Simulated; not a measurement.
CH4N, SMILES `C[NH+]` (charge 1, multiplicity 3).

Cartesian coordinates (Å):
```xyz
6

C     -0.4211     0.0071    -0.0135
N      0.9148     0.2520    -0.0678
H     -0.9813     0.8961    -0.3539
H     -0.6687    -0.8459    -0.6765
H     -0.7140    -0.2207     1.0309
H      1.8704    -0.0886     0.0808
```
Charge +1, spin multiplicity 3.

Give the CASSCF energy and the corrected energy for the program with frozen-core SC-NEVPT2@CASSCF(2e,2o)/cc-pVTZ // PBE0-D3(BJ)/def2-TZVP.


| Item | Result |
|---|---|
| CASSCF energy | -94.3075 Ha |
| corrected energy | -94.6260 Ha |
